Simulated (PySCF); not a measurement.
Correlation energy of Po⁵⁸⁺ (polonium, charge +58)

[Ar] 3d8, high-spin 3F determinant. Computed with PySCF 2.14 in an even-tempered Gaussian basis (16 s from 16 bohr⁻², ratio 2.5; 10 p from 20 bohr⁻², ratio 2.5; 7 d from 20 bohr⁻², ratio 2.5; 4 f from 81 bohr⁻², ratio 2.7; 3 g from 120 bohr⁻², ratio 2.7), with no relativity, point nucleus. Frozen: [Ne]; 16 electrons correlated; the 23 highest virtual orbitals of each spin left out.

MP2 pair energies summed by pair of shells (mhartree):

| pair | energy | share (%) |
| --- | --- | --- |
| 3d-3d | -246.76 | 39.3 |
| 3p-3d | -234.78 | 37.4 |
| 3p-3p | -65.15 | 10.4 |
| 3s-3d | -43.09 | 6.9 |
| 3s-3p | -33.39 | 5.3 |
| 3s-3s | -4.86 | 0.8 |

Total MP2 correlation energy: -628.02 mhartree.

At this charge a non-relativistic calculation is a model, useful for the Z dependence of the correlation energy.

Spin-orbit coupling is strong in this species, so the high-spin LS determinant is a model state.
